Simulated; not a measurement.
`F[SiH](Cl)N[SiH3]` + `CC([SiH3])=S` → `CC(=S)[SiH](F)Cl` + `[SiH3]N[SiH3]`  (redistribution)

Gas-phase electronic energies from the program, PBE0-D4/def2-TZVP geometries. CBS: MP2 limit from def2 TZ/QZ plus the TZ coupled-cluster correction, frozen cores. This one scheme is used for every species. DFT in def2-TZVPP. B3LYP here is the variant with VWN-RPA as its local correlation; programs differ in this. Each species was taken in one conformer, which may not be the lowest.

| level | ΔE (kJ/mol) | difference from CCSD(T)/CBS |
| --- | --- | --- |
| PBE-D4 | 17.4 | -1.7 |
| revPBE-D4 | 16.7 | -2.4 |
| PBE0-D4 | 18.2 | -0.9 |
| B3LYP-D4 | 16.8 | -2.3 |
| ωB97M-V | 18.1 | -1.0 |
| revPBE | 18.3 | -0.8 |
| BHLYP | 19.0 | -0.1 |
| RPA@PBE/def2-TZVPP | 17.8 | -1.3 |
| HF/def2-SVP | 19.2 | 0.1 |
| CCSD/CBS(def2) | 19.1 | 0.0 |
| CCSD(T)/CBS | 19.1 | 0 |

Largest T1 diagnostic among the species: 0.016.

Leaving LDA and LC-ωPBE aside and taking each functional with its dispersion term where it has one, the values, not all of them listed here, spread over 3.7 kJ/mol, from BLYP-D4 to r2SCAN0-D4.

CCSD(T)/CBS has its own doubt, a few kJ/mol and more with outer-core shells, so smaller differences from it don't rank the levels.

Wall times of runs on species here (10 atoms): BLYP-D4/def2-TZVPP single point (4 runs), 2.1 to 9.6 s each; PBE0-D4/def2-TZVP vibrational analysis (4 runs), 2.6 to 8 min each. They ran on 2 to 4 threads of Arm Neoverse V1 or Intel Xeon Platinum 8259CL (where recorded). Some hosts were shared with other jobs. The program was a development build.
